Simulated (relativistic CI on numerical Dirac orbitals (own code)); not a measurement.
## Sensitivity of the levels of Cn⁶¹⁺ to α and to the nuclear radius

These numbers are calculated, not measured: Dirac-Coulomb-Breit CI, separate exchange-only KLI orbitals for each configuration, derivatives by finite differences, unscaled Slater integrals, QED left out (own radial code, finite nucleus).

Configurations in the expansion (outside the closed core [Ar] 3d10 4p6 4d10): 4s2 4f5, 4s2 4f4 5s, 4s2 4f3 5s2, 4s 4f4 5s2, 4f5 5s2. Levels of other configurations are missing.

With x = (α/α₀)² − 1 an excitation energy changes as ω = ω₀ + qx; K = 2q/ω₀ is the relative enhancement. Terms are leading LS components, so labels can repeat. The field-shift factor is F = δν/δ⟨r²⟩ for the transition from the lowest level.

Lowest level 4s2 4f5 4G°_5/2.

```tsv
Level	ω₀ (cm⁻¹)	q (cm⁻¹)	K	F (GHz/fm²)
4s2 4f5 4G°_7/2	300445	322400	2.15	121
4s2 4f5 6H°_5/2	315796	321600	2.04	122
4s2 4f5 4F°_3/2	324715	320900	1.98	122
4s2 4f5 4D°_1/2	347520	324200	1.87	125
4s2 4f5 2L°_15/2	348001	305100	1.75	121
4s2 4f5 2H°_9/2	364972	323300	1.77	127
4s2 4f5 2I°_11/2	378294	317800	1.68	126
4s2 4f5 2K°_13/2	385291	317000	1.65	127
4s2 4f5 2G°_7/2	410832	336700	1.64	134
4s2 4f5 2H°_9/2	438937	333400	1.52	135
4s2 4f5 2D°_5/2	458590	326800	1.43	134
4s2 4f5 2H°_11/2	473427	331800	1.4	138
4s2 4f5 4P°_3/2	482847	322100	1.33	135
```

At this charge energies of transitions that change n are usually good to better than 1 %, and those within a shell (Δn = 0) to a few per cent.
